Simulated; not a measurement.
The numbers below are computed, except where a source is named.
Gd+, 63 electrons, occupied as [Xe] 4f7 6s2 (not the ground configuration).

Level of theory: scalar-relativistic Kohn-Sham, PBEsol, spin-polarised, spherical densities, point nucleus; open shells are filled with parallel spins first (spin-orbit coupling, left out, can overturn this in heavy ions) (a radial shooting solver on a logarithmic mesh with Libxc functionals).

Energy parts (eV):
part                      energy
total                 -306601.42
kinetic                329233.74
electron-nucleus      -747543.74
Hartree                118369.90
exchange-correlation    -6661.33

Orbitals (lengths in bohr, moments of r in powers of bohr; <r^-3> diverges for s and p1/2):
\begin{tabular}{lrrrr}
orbital & occ. & eigenvalue (eV) & <r^2> & <r^-3> \\ \hline
1s up & 1 & -50091.74 & 0.0006551 & - \\
1s down & 1 & -50091.74 & 0.0006551 & - \\
2s up & 1 & -8277.588 & 0.01028 & - \\
2s down & 1 & -8277.519 & 0.01028 & - \\
2p up & 3 & -7367.654 & 0.008285 & 11420 \\
2p down & 3 & -7367.605 & 0.008284 & 11420 \\
3s up & 1 & -1841.969 & 0.06835 & - \\
3s down & 1 & -1839.296 & 0.06823 & - \\
3p up & 3 & -1560.127 & 0.06854 & 2393 \\
3p down & 3 & -1557.469 & 0.06839 & 2399 \\
3d up & 5 & -1187.709 & 0.05759 & 322.8 \\
3d down & 5 & -1185.659 & 0.05741 & 323.6 \\
4s up & 1 & -379.6206 & 0.3453 & - \\
4s down & 1 & -373.5257 & 0.3453 & - \\
4p up & 3 & -286.7257 & 0.3899 & 535.5 \\
4p down & 3 & -280.6771 & 0.3902 & 534.5 \\
4d up & 5 & -158.2688 & 0.4694 & 60.42 \\
4d down & 5 & -152.2908 & 0.4715 & 60.17 \\
4f up & 7 & -19.2624 & 0.9273 & 8.221 \\
4f down & 0 & -13.9563 & 1.071 & 7.810 \\
5s up & 1 & -59.6441 & 1.957 & - \\
5s down & 1 & -56.5320 & 2.026 & - \\
5p up & 3 & -36.6800 & 2.663 & 76.67 \\
5p down & 3 & -34.3956 & 2.795 & 71.12 \\
5d up & 0 & -10.2867 & 6.719 & 3.977 \\
5d down & 0 & -9.4459 & 7.476 & 3.393 \\
6s up & 1 & -10.3668 & 13.76 & - \\
6s down & 1 & -10.0598 & 14.36 & - \\
6p up & 0 & -6.4454 & 21.60 & 7.968 \\
6p down & 0 & -6.2783 & 22.54 & 7.597 \\
\end{tabular}

The highest occupied level is 6s down at -10.060 eV. The configuration is held as typed, so some empty levels lie below it. Spin moment in Bohr magnetons: 7. Summed over all electrons, <r^2> = 63.89 bohr^2, which gives a Langevin (diamagnetic) susceptibility term of -50.6 x 10^-6 cm^3/mol.

Timing: the calculation behind this needed 0.35 s (wall time) on one thread (processor not recorded).
